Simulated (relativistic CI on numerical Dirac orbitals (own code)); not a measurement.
**Electric-dipole lines of Lr71+**

Calculated at this level of theory: Dirac-Coulomb-Breit CI, separate exchange-only KLI orbitals for each configuration, model QED (radiative potential, 1s self-energy scaled to tabulated hydrogen-like ionisation energies), unscaled Slater integrals (own radial code, finite nucleus).

Configurations in the expansion (outside the closed core [Ar] 3d10): 4s2 4p2, 4s2 4p 4d, 4s 4p3, 4s2 4d2, 4p4, 4s2 4p 4f, 4s 4p2 4d, 4s2 4f2, 4s 4p2 4f, 4p2 4d2, 4s2 4d 4f, 4s 4p 4d2, 4p3 4d, 4p2 4f2, 4s 4p 4d 4f, 4p3 4f, 4s 4p 4f2, 4s2 4d 5s, 4s2 4p 5s, 4p2 4d 4f, 4s2 4f 5s, 4s2 4p 5p, 4s 4p 4d 5s, 4p3 5s, 4s2 4p 5d, 4s 4p2 5s, 4s 4p 4f 5s, 4s2 4p 5f, 4s2 4p 5g, 4p2 4d 5s, 4s 4p2 5p, 4s2 5s2, 4p2 4f 5s, 4s 4p2 5d, 4s2 4p 6s, 4s 4p2 5f. Levels of other configurations are missing.

| λ vac (Å) | Lower | Upper | A (s⁻¹) | log gf | S velocity/length |
| --- | --- | --- | --- | --- | --- |
| 14.074 | 4s2 4p 4d 3F°_2 [6] | 4s2 4d2 3F_2 [57] | 1.59e+13 | 0.37 | 1.01 |
| 14.212 | 4s 4p2 4d 3D_1 [10] | 4s 4p 4d2 3D°_1 [92] | 2.73e+13 | 0.40 | 0.98 |
| 14.240 | 4s 4p2 4d 3D_2 [11] | 4s 4p 4d2 3D°_2 [93] | 2.76e+13 | 0.62 | 0.97 |
| 14.244 | 4s2 4p2 3P_0 [1] | 4s2 4p 4d 3D°_1 [7] | 2.55e+13 | 0.37 | 1.01 |
| 14.279 | 4s2 4p2 3P_1 [2] | 4s2 4p 4d 3P°_1 [31] | 1.69e+13 | 0.19 | 1.00 |
| 14.292 | 4s 4p3 1P°_1 [5] | 4s 4p2 4d 3F_2 [52] | 1.41e+13 | 0.33 | 1.01 |
| 14.312 | 4s 4p3 3P°_2 [4] | 4s 4p2 4d 3G_3 [50] | 6.54e+12 | 0.15 | 1.01 |
| 14.327 | 4s2 4p2 3P_1 [2] | 4s2 4p 4d 3D°_2 [28] | 9.02e+12 | 0.14 | 1.01 |
| 14.335 | 4s 4p3 1P°_1 [5] | 4s 4p2 4d 3D_1 [51] | 2.41e+13 | 0.35 | 1.00 |
| 14.337 | 4s 4p3 3P°_2 [4] | 4s 4p2 4d 3D_2 [48] | 1.93e+13 | 0.47 | 1.01 |
| 14.384 | 4s2 4p 4f 3D_3 [18] | 4s2 4d 4f 3F°_3 [170] | 1.45e+13 | 0.50 | 1.00 |
| 14.386 | 4s2 4p 4f 3G_4 [19] | 4s2 4d 4f 3H°_5 [171] | 1.62e+13 | 0.74 | 1.01 |
| 14.390 | 4s 4p2 4f 3F°_4 [32] | 4s 4p 4d 4f 3G_5 [244] | 1.90e+13 | 0.81 | 1.01 |
| 14.403 | 4s 4p3 3P°_2 [4] | 4s 4p2 4d 3D_3 [46] | 1.06e+13 | 0.36 | 1.01 |
| 14.411 | 4s2 4p2 1D_2 [3] | 4s2 4p 4d 3F°_3 [29] | 1.47e+13 | 0.51 | 1.01 |
| 14.437 | 4s2 4p2 1D_2 [3] | 4s2 4p 4d 3D°_2 [28] | 1.39e+13 | 0.34 | 1.00 |
| 14.446 | 4s 4p2 4f 3F°_4 [32] | 4s 4p 4d 4f 3F_4 [242] | 1.85e+13 | 0.72 | 0.97 |
| 14.488 | 4s2 4p 4f 3G_4 [19] | 4s2 4d 4f 3G°_4 [169] | 1.14e+13 | 0.51 | 1.00 |
| 14.491 | 4s2 4p 4f 3G_3 [16] | 4s2 4d 4f 3H°_4 [153] | 1.82e+13 | 0.71 | 1.01 |
| 14.553 | 4s2 4p 4d 3F°_3 [9] | 4s2 4d2 1G_4 [77] | 1.18e+13 | 0.53 | 1.02 |
| 14.621 | 4s2 4p 4d 3D°_1 [7] | 4s2 4d2 3F_2 [57] | 2.04e+13 | 0.51 | 1.01 |
| 15.692 | 4s2 4p 4d 3F°_3 [9] | 4s 4p2 4d 1F_3 [70] | 7.99e+12 | 0.31 | 0.99 |
| 15.711 | 4s2 4p 4d 3F°_2 [6] | 4s 4p2 4d 3G_3 [50] | 8.92e+12 | 0.36 | 1.00 |
| 15.748 | 4s2 4p2 1D_2 [3] | 4s 4p3 3S°_1 [25] | 1.15e+13 | 0.11 | 0.99 |
| 15.813 | 4s2 4p2 1D_2 [3] | 4s 4p3 1D°_2 [24] | 1.26e+13 | 0.37 | 0.99 |
| 15.884 | 4s2 4p 4d 3D°_1 [7] | 4s 4p2 4d 3F_2 [52] | 1.33e+13 | 0.40 | 1.00 |
| 16.017 | 4s2 4p 4d 3F°_3 [9] | 4s 4p2 4d 3F_4 [65] | 6.21e+12 | 0.33 | 1.00 |
| 16.039 | 4s2 4p 4d 3P°_2 [8] | 4s 4p2 4d 3D_3 [64] | 1.10e+13 | 0.47 | 1.00 |
| 31.167 | 4s2 4p2 3P_2 [14] | 4s2 4p 4d 3D°_3 [38] | 2.85e+12 | 0.46 | 1.02 |
| 32.282 | 4s2 4p2 1D_2 [3] | 4s2 4p 4d 3F°_3 [9] | 1.31e+12 | 0.16 | 1.02 |

Terms are leading LS components. Brackets give the number of a level in order of energy, since labels repeat. The list gives strong lines, with weight on those to low levels, among the lowest 400 of 1751 levels, so that lines to higher ones, which can be the strongest, are missing. Levels whose partners in the same complex of configurations lie outside the list can be far off, and so can their lines. Rates are taken at the computed energies, electric ones in the length gauge. A velocity-to-length ratio far from 1 marks an uncertain rate.

At this charge energies of transitions that change n are usually good to better than 1 %, and those within a shell (Δn = 0) to a few per cent.

(1) From the table, what is the radiative lifetime of 4s2 4d2 3F_2?

Answers

(1) The listed rates from this level add up to about 3.62e+13 s⁻¹, 100 % of its decay; with all channels τ = 2.75e-14 s.

LS names give the leading component of a level, which can be under half, so a name can repeat, a term be missing and a line seem to break the LS rules.

Timing: the calculation behind this took 3.1 s of wall time on one thread (processor not recorded).
